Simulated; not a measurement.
Ideal-gas functions of C2H5GeN, SMILES `[CH3][GeH2][C]#N` at 800 K and 1 bar, from a frequency run at PBE0-D4/def2-TZVP.

Molar mass 115.68 g/mol, point group Cs (symmetry number 1), electronic degeneracy 1, moments of inertia 48.037, 169.961, 208.404 u Å². Harmonic wavenumbers (cm⁻¹, unscaled): 124, 128, 252, 333, 456, 479, 620, 667, 720, 850, 870, 878, 1273, 1453, 1456, 2182, 2184, 2330, 3072, 3165, 3171.

Use S(trans) = R[1.5 ln M + 2.5 ln T − 1.1517]; rotational temperatures θ = 24.2544 K / I; S(rot) = R[ln(√π/σ · √(T³/θAθBθC)) + 1.5]; for each mode x = 1.438777 ν̃/T, S = R[x/(eˣ − 1) − ln(1 − e⁻ˣ)] and H = RT x/(eˣ − 1); 1 cm⁻¹ = 0.0119627 kJ/mol; R = 8.31446 J/(mol·K).

Problem. By hand: the entropy, in J/(mol·K).

Solution. Translation 188.6. Rotation: θ = 0.5049, 0.1427, 0.1164 K, giving 120.5. Vibration, mode by mode: 20.81, 20.54, 14.97, 12.70, 10.19, 9.81, 7.83, 7.28, 6.72, 5.55, 5.39, 5.33, 3.03, 2.35, 2.34, 0.82, 0.82, 0.66, 0.22, 0.19, 0.19, in all 137.7. Electronic 0.0. Sum 446.8 J/(mol·K).

Problem. By hand: H − E and G − E in kJ/mol, counted from the electronic energy.

Solution. Zero-point energy ½ × 26663 × 0.0119627 = 159.5; thermal vibration 55.4; translation, rotation and pV give 4 RT = 26.6. H − E = 241.5 kJ/mol, and G − E = 241.5 − 800 × 446.8/1000 = -115.9 kJ/mol.

Vibration gives 31 % of the entropy, 41.4 J/(mol·K) of it from the modes under 150 cm⁻¹: soft modes count most, and the harmonic formula is weakest for them.

Wall times of runs on this molecule (9 atoms): PBE0-D4/def2-TZVP relaxation, 23 s; PBE0-D4/def2-TZVP vibrational analysis, 4.5 min. They ran on 2 threads (processor not recorded). The program was a development build.
